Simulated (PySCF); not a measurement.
Isomers of C6H13Cl, one GFN2-xTB conformer each. Single-point energies are computed at PBE0/pcSseg-1 (PySCF, gas phase, no added dispersion term), electronic only.

```json
{"SMILES": "CC[C@H](Cl)C(C)C", "GFN2-xTB relative energy (kJ/mol)": "0.0"}
{"SMILES": "CC(C)[C@H](C)CCl", "GFN2-xTB relative energy (kJ/mol)": "11.5"}
```

Conformers: `[CH3:1][CH2:2][C@H:3]([Cl:4])[CH:5]([CH3:6])[CH3:7]` with C1–C2–C3–Cl4 -68°, C2–C3–C5–C6 -173°; `[CH3:1][CH:2]([CH3:3])[C@H:4]([CH3:5])[CH2:6][Cl:7]` with C1–C2–C4–C5 -163°, C2–C4–C6–Cl7 -169°.

Q: What does PBE0/pcSseg-1 give for the same structures?

A: 
| SMILES | PBE0/pcSseg-1 E (Eh) | PBE0/pcSseg-1 (kJ/mol) | GFN2-xTB (kJ/mol) | point group |
| --- | --- | --- | --- | --- |
| CC[C@H](Cl)C(C)C | -696.18476 | 0.0 | 0.0 | C1 |
| CC(C)[C@H](C)CCl | -696.17955 | 13.7 | 11.5 | C1 |

Both levels put the same isomer lowest. 

Q: Which frontier levels, dipoles and rotational constants go with these structures?

A: 
| SMILES | HOMO (eV, PBE0/pcSseg-1) | LUMO (eV) | dipole (D) | A, B, C (MHz) |
| --- | --- | --- | --- | --- |
| CC[C@H](Cl)C(C)C | -8.22 | 1.21 | 2.06 | 2797, 1491, 1244 |
| CC(C)[C@H](C)CCl | -8.20 | 0.80 | 2.29 | 3377, 1148, 1035 |

Q: As an exercise, what shares would exp(−E/RT) give at 500 K from these electronic energies alone (no entropy, no degeneracies)?

A: RT = 4.157 kJ/mol: CC[C@H](Cl)C(C)C 96.4 %, CC(C)[C@H](C)CCl 3.6 %.

Timing: of two timed runs behind this (PBE0/pcSseg-1 NMR shielding; inputs of 20 atoms), the shorter took 31 s of wall time and the longer 39 s, on one thread of Arm Neoverse V1 or Intel Xeon Platinum 8488C. The hosts were shared with other jobs.
